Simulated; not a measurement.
Reactions of CH₈AlBGe (`C[B]([AlH2])[GeH3]`).

Computed with an electronic-structure code on PBE0-D4/def2-TZVP structures; ΔE is electronic, products minus reactants. CCSD(T)/CBS adds triple-zeta CCSD(T) − MP2 to the extrapolated MP2 energy (def2 sets, frozen cores). This one scheme is used for every species, atoms too. Open shells (•) are unrestricted, without spin–orbit coupling. Spin–orbit coupling would lower the free atoms: a little for Al, B, C; clearly for Ge. For Br, Ge, Se outer-core shells are correlated without core-valence functions, so the limit isn't a true one: a few kJ/mol of doubt a bond, and 10 to 20 or more in all where bonds break to atoms. Scalar relativity is left out up to krypton. One conformer a species, not always the lowest.

(1) Order these by ΔE at CCSD(T)/CBS, lowest first. (Estimate.)
A. `C[B]([AlH2])[GeH3]` + `C[SeH]` → `C[Se]C` + `[AlH2][BH][GeH3]`
B. `C[B]([AlH2])[GeH3]` + HBr → `[AlH2][Br]` + `C[BH][GeH3]`
C. `C[B]([AlH2])[GeH3]` + H₂ → `[AlH2][BH][GeH3]` + CH₄
D. `C[B]([AlH2])[GeH3]` + H–F → `C[B](F)[AlH2]` + GeH₄
E. `C[B]([AlH2])[GeH3]` → Al• + B• + C• + Ge• + 8 H•
F. `C[B]([AlH2])[GeH3]` + `[F][AlH2]` → `C[B]([GeH3])[AlH][F]` + `[AlH3]`
G. `C[B]([AlH2])[GeH3]` + H₂ → `C[BH][AlH2]` + GeH₄
H. `C[B]([AlH2])[GeH3]` → `[AlH2][BH][GeH3]` + `[CH2]` (triplet)

Largest T1 diagnostic: 0.018, for Al•.

Answers

(1) B (-2.02 eV), D (-1.39 eV), C (-0.26 eV), G (-0.15 eV), F (+0.02 eV), A (+0.43 eV), H (+4.96 eV), E (+37.55 eV).

Wall-clock times of runs on species here (2 to 12 atoms): PBE0-D4/def2-TZVP relaxation (17 runs), 0.15 s to 2.2 min each; PBE0-D4/def2-TZVP vibrational analysis (16 runs), 0.15 s to 4.2 min each. They ran on 2 to 4 threads of various AMD EPYC and Arm Neoverse processors (where recorded). Some hosts were shared, so the times are rough. The program was a development build.
